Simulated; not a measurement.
Program: an electronic-structure code. Geometries: PBE0-D4/def2-TZVP. ΔE: electronic, gas phase. CCSD(T)/CBS adds triple-zeta CCSD(T) − MP2 to the extrapolated MP2 energy (def2 sets, frozen cores). Functionals use def2-TZVPP. B3LYP here is the variant with VWN-RPA as its local correlation; programs differ in this. For Ge outer-core shells are correlated without core-valence functions, which leaves a few kJ/mol of doubt a bond. Scalar relativity is left out up to krypton. Each species was taken in one conformer, which may not be the lowest.

`OCC[SiH2]Cl` + `[NH2][GeH3]` → `OC[NH][GeH3]` + `C[SiH2]Cl`  (substitution at a C–C bond)

```
          level  ΔE (eV)
        ωB97X-V     0.00
        ωB97M-V     0.01
            PBE     0.00
          B3LYP    -0.02
CCSD/def2-TZVPP     0.01
  HF/def2-QZVPP    -0.01
 MP2/def2-QZVPP     0.03
  MP2/CBS(def2)     0.03
```

(1) What does CCSD(T)/CBS give? (An estimate is asked.)

Largest T1 diagnostic among the species: 0.011.

## Answers

(1) The program gave: +0.02 eV. The listed levels differ from it by -0.02, -0.01, -0.02, -0.04, -0.01, -0.03, 0.01, 0.01 eV.

CCSD(T)/CBS has its own doubt, a few kJ/mol and more with outer-core shells, so smaller differences from it don't rank the levels.

Wall times of runs on species here (7 to 12 atoms): PBE0-D4/def2-TZVPP single point (4 runs), 1.4 to 3.6 s each; CCSD(T)/def2-TZVPP single point (4 runs), 19 s to 3.7 min each. They ran on 2 to 4 threads of Arm Neoverse V1 (where recorded). Some hosts were shared with other jobs. The program was a development build.
